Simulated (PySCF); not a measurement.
Species: CH₁₀Ge₃O.
Numbering: `[CH3:1][O:2][GeH:3]([GeH3:4])[GeH3:5]` (hydrogens: H6, H7, H8 on C1; H9 on Ge3; H10, H11, H12 on Ge4; H13, H14, H15 on Ge5)

All values: PBE0/pcSseg-1 and CAM-B3LYP/def2-SVPD (PySCF, non-relativistic), on one gas-phase PBE0-D3(BJ)/def2-SVP geometry that isn't relaxed in the solvent. The solvent is an IEF-PCM continuum (Bondi radii, 1.10 Å for H, scaled by 1.2). Specific hydrogen bonds and non-electrostatic terms are outside this model. Spin–orbit coupling is left out although an atom past zinc is present.

Gas phase at PBE0/pcSseg-1: HOMO -7.35 eV, LUMO -0.43 eV, dipole 0.93 D.

What does the continuum do to the energy, the frontier levels and the dipole at PBE0/pcSseg-1 in chloroform and dichloromethane?

```json
{"solvent": "chloroform", "ε": "4.711", "E(solvent) − E(gas) (kcal/mol)": "-1.63", "polarisation term (kcal/mol)": "-1.78", "distortion of the solute (kcal/mol)": "0.15", "HOMO (eV)": "-7.29", "LUMO (eV)": "-0.32", "dipole (D)": "1.22"}
{"solvent": "dichloromethane", "ε": "8.93", "E(solvent) − E(gas) (kcal/mol)": "-1.98", "polarisation term (kcal/mol)": "-2.21", "distortion of the solute (kcal/mol)": "0.23", "HOMO (eV)": "-7.29", "LUMO (eV)": "-0.32", "dipole (D)": "1.31"}
```

Polarisation term: ½ Σ q·V over the induced surface charges. Distortion: the rise of the solute's own energy as its density leaves the gas-phase optimum. From chloroform to dichloromethane the lowering changes by a factor 1.21, Onsager's factor (ε − 1)/(2ε + 1) by 1.18 and ε itself by 1.9.

Which Hirshfeld charges (PBE0/pcSseg-1) respond most in chloroform (means over atoms taken as equivalent)?

| atoms | environment | gas (e) | solvent (e) | change |
| --- | --- | --- | --- | --- |
| O2 | oxygen bonded to C and Ge | -0.252 | -0.264 | -0.012 |
| H6/H7/H8 | methyl hydrogen | +0.035 | +0.037 | +0.002 |
| H9 | Ge–H hydrogen | -0.075 | -0.073 | +0.002 |
| C1 | methoxy carbon | -0.050 | -0.051 | -0.001 |
| Ge3 | germanium bonded to 2 Ge, O and H | +0.257 | +0.259 | +0.002 |
| Ge4/Ge5 | germanium bonded to Ge and 3 H | +0.202 | +0.203 | +0.001 |
| H10 (×6) | Ge–H hydrogen | -0.065 | -0.064 | +0.001 |

How do the nuclear quadrupole coupling constants eQVzz/h respond in chloroform?

```
    nucleus  Q (barn)  gas (MHz)  solvent (MHz)  η gas  η solvent
  17O at O2   -0.0256     -10.65         -10.55   0.74       0.73
73Ge at Ge3    -0.196     -53.80         -56.12   0.32       0.31
73Ge at Ge4    -0.196      -8.69          -9.52   0.24       0.15
73Ge at Ge5    -0.196     -14.26         -14.33   0.29       0.21
```

Gas phase at CAM-B3LYP/def2-SVPD: HOMO -8.59 eV, LUMO 0.40 eV, dipole 0.99 D.

What does the continuum do to the energy, the frontier levels and the dipole at CAM-B3LYP/def2-SVPD in chloroform?

```tsv
solvent	ε	E(solvent) − E(gas) (kcal/mol)	polarisation term (kcal/mol)	distortion of the solute (kcal/mol)	HOMO (eV)	LUMO (eV)	dipole (D)
chloroform	4.711	-1.66	-1.84	0.18	-8.50	0.53	1.34
```

How does the static polarisability (CAM-B3LYP/def2-SVPD, frozen core, with the continuum's full static response) change?

```json
{"medium": "gas", "isotropic (au)": "119.1", "principal values (au)": "99.2, 118.6, 139.4", "⟨r²⟩ of the electrons (bohr²)": "1956.5"}
{"medium": "chloroform", "isotropic (au)": "150.7", "principal values (au)": "128.6, 148.2, 175.4", "⟨r²⟩ of the electrons (bohr²)": "1956.4"}
```

The isotropic value in chloroform is 1.27 times the gas-phase one; no cavity-field correction is applied. ⟨r²⟩ is taken about the centre of nuclear charge.

The values belong to the conformer `[CH3:1][O:2][GeH:3]([GeH3:4])[GeH3:5]`: C1–O2–Ge3–Ge4 67°.

Wall times with 15 atoms in the input: PBE0/pcSseg-1 NMR shielding (3 runs), 1.7 to 1.9 min each; TDDFT CAM-B3LYP/def2-SVPD (2 runs), 2.4 to 9.2 min each. They ran on one thread of Intel Xeon at 2.5 GHz. Each time covers all that its run computed. The hosts were shared with other jobs, which can slow a run.
